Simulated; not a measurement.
Neutral californium inside a hard spherical wall (all orbitals vanish at R), configuration held at [Rn] 5f10 7s2 and not refilled when levels cross. All-electron calculation, scalar-relativistic Kohn-Sham, PBE, spin-polarised, spherical densities, finite nucleus; open shells are filled with parallel spins first (spin-orbit coupling, left out, can overturn this in heavy ions); Fermi nuclear charge, rms radius 5.84 fm (estimated from 0.836 A^(1/3) + 0.57 fm). Program: a radial shooting solver on a logarithmic mesh with Libxc functionals. Eigenvalues in eV for spin up, with the zero of energy where the potential of the charges vanishes at infinity; a dash marks a level that is unbound or too diffuse for the functional's potential to be trusted. A positive occupied level is held by the wall or, in an anion where self-interaction has pushed it up, behind a barrier. The pressure on the wall is -dE/dV.

| R (bohr) | E (hartree) | kinetic (hartree) | e(6s) | e(6p) | e(5f) | e(7s) | e(6d, empty) | e(7p, empty) | pressure (GPa) |
|---|---|---|---|---|---|---|---|---|---|
| free | -32913.0336 | 39784.303 | -57.011 | -24.823 | -5.060 | -4.054 | -0.917 | -0.897 | 0 |
| 20 | -32913.0336 | 39784.303 | -57.011 | -24.823 | -5.060 | -4.054 | -0.917 | -0.895 | < 0.0001 |
| 12 | -32913.0334 | 39784.307 | -56.986 | -24.798 | -5.036 | -4.035 | -0.879 | -0.761 | 0.00429 |
| 10 | -32913.0317 | 39784.324 | -56.884 | -24.697 | -4.936 | -3.950 | -0.760 | -0.472 | 0.0451 |
| 7 | -32912.9976 | 39784.544 | -55.952 | -23.785 | -4.018 | -2.986 | 0.266 | 1.686 | 1.66 |
| 6 | -32912.9382 | 39784.849 | -55.029 | -22.903 | -3.103 | -1.741 | 1.348 | 4.094 | 6.13 |
| 5 | -32912.7679 | 39785.629 | -53.307 | -21.300 | -1.368 | 1.219 | 3.536 | 9.378 | 26.7 |
| 4 | -32912.1825 | 39788.227 | -49.509 | -17.805 | 2.616 | 9.525 | 8.775 | 22.805 | 159 |
| 3 | -32909.3541 | 39800.401 | -38.482 | -6.587 | 15.011 | 40.072 | 25.764 | 65.727 | 1600 |
| 2.5 | -32903.9559 | 39821.898 | -24.236 | 10.112 | 31.192 | 86.094 | 50.263 | 124.08 | 6600 |
| 2 | -32886.9394 | 39884.159 | 10.574 | 54.546 | 66.500 | 200.90 | 112.46 | 260.64 | 35100 |

Run times: 11 timed runs behind this took 0.23 to 0.29 s of wall time each (median 0.26 s), on one thread (processor not recorded).
